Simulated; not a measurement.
Reactions of `F[SiH2]N[SiH2][SiH3]`.

Program: an electronic-structure code. Geometries: PBE0-D4/def2-TZVP. ΔE: electronic, gas phase. CCSD(T)/CBS adds triple-zeta CCSD(T) − MP2 to the extrapolated MP2 energy (def2 sets, frozen cores). This one scheme is used for every species. For Ge outer-core shells are correlated without core-valence functions, which leaves a few kJ/mol of doubt a bond. Scalar relativity is left out up to krypton. Each species was taken in one conformer, which may not be the lowest.

```tsv
reaction	CCSD/CBS(def2) (kJ/mol)	CCSD(T)/CBS(def2) (kJ/mol)
`F[SiH2]N[SiH2][SiH3]` + `BB(O)S` → `OB(S)[SiH2][SiH3]` + `BN[SiH2]F`	-95	-99
`F[SiH2]N[SiH2][SiH3]` + `O[SiH](O)F` → `O[SiH](F)O[SiH2]F` + `N[SiH2][SiH3]`	-48	-46
`F[SiH2]N[SiH2][SiH3]` + `O[SiH2]S` → `O[SiH2]S[SiH2]F` + `N[SiH2][SiH3]`	14	12
`F[SiH2]N[SiH2][SiH3]` + `OB(F)F` → `F[SiH2]N[SiH3]` + `FB(F)O[SiH3]`	-94	-90
`F[SiH2]N[SiH2][SiH3]` + `OCF` → `FCO[SiH2]F` + `N[SiH2][SiH3]`	-23	-21
`F[SiH2]N[SiH2][SiH3]` + `C=C(F)S` → `F/C(S)=C\[SiH3]` + `F[SiH2]N[SiH3]`	-14	-14
`F[SiH2]N[SiH2][SiH3]` + `NBS` → `NB(S)[SiH2][SiH3]` + `N[SiH2]F`	61	58
`F[SiH2]N[SiH2][SiH3]` + `[BH2][GeH2][SiH3]` → `F[SiH2][GeH2][SiH3]` + `BN[SiH2][SiH3]`	-73	-75
`F[SiH2]N[SiH2][SiH3]` + `OCO` → `OCO[SiH2]F` + `N[SiH2][SiH3]`	-25	-23
`F[SiH2]N[SiH2][SiH3]` + `O[SiH](F)O[SiH2]F` → `F[SiH2]O[SiH2][SiH3]` + `O[SiH](F)N[SiH2]F`	10	10
```

Largest T1 diagnostic: 0.014, for `OB(S)[SiH2][SiH3]`.

Wall-clock times of runs on species here: PBE0-D4/def2-TZVP vibrational analysis (17 runs), 20 s to 3 min each. They ran on 2 to 4 threads of various AMD EPYC, Arm Neoverse and Intel Xeon processors (where recorded), plus one NVIDIA H100 GPU for one of the runs. Some shared hosts and GPUs; development build.
